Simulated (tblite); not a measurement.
Compound: C4H13FSSi2.
Cartesian coordinates in Å at the GFN2-xTB level; atoms count from 1:
```
atom  x, y, z in Å
C1    -1.7636    1.3477   -0.0817
C2    -1.3024   -0.0095    0.4426
C3    -1.7070   -1.1237   -0.5098
S4    -3.5235   -1.2992   -0.6884
Si5    0.5812   -0.0428    0.7693
F6     0.9040   -1.5313    1.3277
C7     1.6203    0.2034   -0.7868
Si8    3.5007    0.1955   -0.4812
H9    -1.5387    2.1326    0.6359
H10   -1.2655    1.5860   -1.0193
H11   -2.8375    1.3416   -0.2616
H12   -1.8101   -0.1906    1.3978
H13   -1.3231   -2.0901   -0.1836
H14   -1.3579   -0.9231   -1.5225
H15   -3.7602   -1.5835    0.5913
H16    0.9211    0.8304    1.8850
H17    1.3480    1.1434   -1.2648
H18    1.3831   -0.5837   -1.5041
H19    4.1766    0.3968   -1.7669
H20    3.9104   -1.0796    0.1010
H21    3.8351    1.2966    0.4245
```

Method: GFN2-xTB as coded in tblite; computed harmonic values from a numerical Hessian at the method's own geometry, unscaled. Against measured fundamentals such values can be off by several per cent, at times by over 20. Modes of hydrogen on silicon and sulfur can be 10 to 20 % off. One conformer, not necessarily the lowest.

Harmonic wavenumbers (cm⁻¹): 28.5, 31.0, 64.0, 94.8, 102.7, 133.9, 146.5, 199.6, 208.5, 214.1, 230.9, 286.6, 350.4, 408.2, 488.4, 518.1, 617.7, 630.2, 685.8, 707.1, 708.0, 731.9, 773.0, 781.2, 782.8, 791.6, 797.0, 841.1, 902.8, 945.7, 1016.8, 1019.5, 1089.3, 1129.1, 1139.1, 1191.0, 1230.8, 1275.9, 1314.1, 1418.3, 1441.9, 1446.1, 1501.7, 1508.6, 2242.6, 2256.5, 2294.7, 2311.8, 2428.9, 2910.9, 2970.5, 2982.9, 2992.9, 3000.0, 3017.9, 3027.0, 3038.9.

A = 2337, B = 465.6, C = 449.5 MHz; mass 168.026 u (most abundant isotopes); point group C1, symmetry number 1.

Problem. What is the zero-point energy?

Solution. Half the sum of the wavenumbers: 33700 cm⁻¹ = 403.14 kJ/mol.

Problem. Entropy at 500 K, 1 bar (ideal gas, RRHO, classical rotation)?

Solution. Translation 183.51, rotation 135.58, vibration 300.20: S = 619.3 J/(mol K).

Problem. And Cp and H(500 K) − H(0)?

Solution. Cp = 285.96 J/(mol K), of which vibrations give 252.70 (their classical limit is 57 R = 473.9); H(500 K) − H(0) = 87.79 kJ/mol without the zero-point energy, 71.16 from vibrations.

Problem. What must be added to the electronic energy to get the Gibbs energy at 500 K and 1 bar?

Solution. ZPE + [H(500 K) − H(0)] − T·S = 403.14 + 87.79 − 309.65 = 181.28 kJ/mol.

Problem. Which modes carry the vibrational entropy at 500 K?

Solution. 28.5 cm⁻¹: 29.11; 31.0 cm⁻¹: 28.41; 64.0 cm⁻¹: 22.39; 94.8 cm⁻¹: 19.14; 102.7 cm⁻¹: 18.48; 133.9 cm⁻¹: 16.30 J/(mol K); the other 51 give 166.37 together.

Problem. How do the functions run with temperature in this model?

Solution. 
```
T (K)  S (J/(mol K))  Cp (J/(mol K))  H − H(0) (kJ/mol)  G − H(0) (kJ/mol)  ln q(vib)
  100          333.4           105.1               7.04             -26.29       3.68
  200          421.7           155.2              20.07             -64.26       7.93
  300          494.2           205.4              38.12            -110.13      11.82
  800          771.5           360.9             185.81            -431.37      28.59
 1000          855.7           393.7             261.44            -594.28      34.33
```

q(vib) and H(0) count from the zero-point level.

Problem. Blend soft modes into free rotors: weight 1/[1 + (100 cm⁻¹/ν̃)⁴] for the oscillator and the rest for a rotor with moment μB/(μ + B), μ = h/(8π²ν), B = 10⁻⁴⁴ kg m². What vibrational entropy results?

Solution. 269.14 J/(mol K) in place of 300.20, which changes −T·S at 500 K by +15.53 kJ/mol.

Hindered rotation and anharmonicity are outside this model. Other conformers, if any are populated, would add a mixing term that is left out. The structure is chiral; the term R ln 2 for an equal mix with its mirror image is left out.

Time: 3.3 s of wall time. Hardware: Intel Xeon at 2.50 GHz, one thread, no GPU, shared host. The figure is for the frequency step alone.
